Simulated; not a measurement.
Reactions of `FC=CC(F)F`.

Calculated with an electronic-structure code (gas phase, PBE0-D4/def2-TZVP geometries, no zero-point term in ΔE). CCSD(T)/CBS adds triple-zeta CCSD(T) − MP2 to the extrapolated MP2 energy (def2 sets, frozen cores). This one scheme is used for every species. Double bonds are as drawn, so ΔE can hold a change between cis and trans. Functionals use def2-TZVPP. B3LYP here is the variant with VWN-RPA as its local correlation; programs differ in this. Each species was taken in one conformer, which may not be the lowest.

```tsv
reaction	r2SCAN-D4 (kJ/mol)	B3LYP-D4 (kJ/mol)	HF/CBS(def2) (kJ/mol)	ωB97X-V (kJ/mol)	CCSD(T)/CBS(def2) (kJ/mol)
`F/C=C/C(F)F` + CH₄ → `C/C=C/C(F)F` + H–F	-29	-31	-30	-32	-49
`F/C=C/C(F)F` + `CC(O)F` → `CC(F)OC(F)F` + `C=CF`	-4	-1	-9	-4	0
`F/C=C/C(F)F` → `F/C=C/F` + `[CH]F`	452	424	388	434	428
`F/C=C/C(F)F` + CH₄ → `C/C=C\F` + `FCF`	21	16	11	17	15
`F/C=C/C(F)F` + H₂ → `F/C=C\CF` + H–F	-52	-60	-66	-56	-71
`F/C=C/C(F)F` → `CC(F)=C(F)F`	17	21	35	22	27
`F/C=C/C(F)F` → `F[C]F` + `C=CF`	261	246	217	253	248
`F/C=C/C(F)F` → `C=C(F)C(F)F`	-1	1	2	0	0
`F/C=C/C(F)F` → `C=CC(F)(F)F`	-55	-48	-59	-54	-56
`F/C=C/C(F)F` + H₂ → `C=CC(F)F` + H–F	-82	-87	-102	-87	-104
```

Largest T1 diagnostic: 0.018, for `[CH]F`.

Wall times of runs on species here: PBE0-D4/def2-TZVP vibrational analysis (16 runs), 0.15 s to 3.9 min each. They ran on 2 to 4 threads of various AMD EPYC, Arm Neoverse and Intel Xeon processors (where recorded). Some shared hosts; development build.
